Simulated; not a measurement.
All numbers were calculated with an electronic-structure code.

A structure relaxed at PBE0-D4/def2-TZVP, charge 0, multiplicity 1:

```xyz
9

C    -0.9333    0.5956   -0.4932
B     0.2550   -0.1924    0.0988
C     1.7052    0.2013   -0.2005
N     2.7841    0.5214   -0.4489
C     0.0389   -1.3689    1.0562
N    -0.1581   -2.2521    1.7699
H    -1.1415    1.4030    0.2281
H    -0.7015    1.0837   -1.4402
H    -1.8488    0.0085   -0.5701
```

**Question.** Give its formula and SMILES.

**Answer.** C3H3BN2, `CB(C#N)C#N`.

**Question.** Point group (tolerance 0.08 Å, 0.16 Å for H)?

**Answer.** Cs.

**Question.** Summarise the bond lengths by kind.

**Answer.** 3 × B–C 1.532 to 1.544 Å; 3 × C–H 1.090 to 1.103 Å; 2 × C–N 1.152 to 1.153 Å.

Wall-clock times of runs on this molecule (9 atoms): PBE0-D4/def2-TZVP relaxation, 56 s; PBE0-D4/def2-TZVP vibrational analysis, 3.6 min. They ran on 2 threads (processor not recorded). The program was a development build.
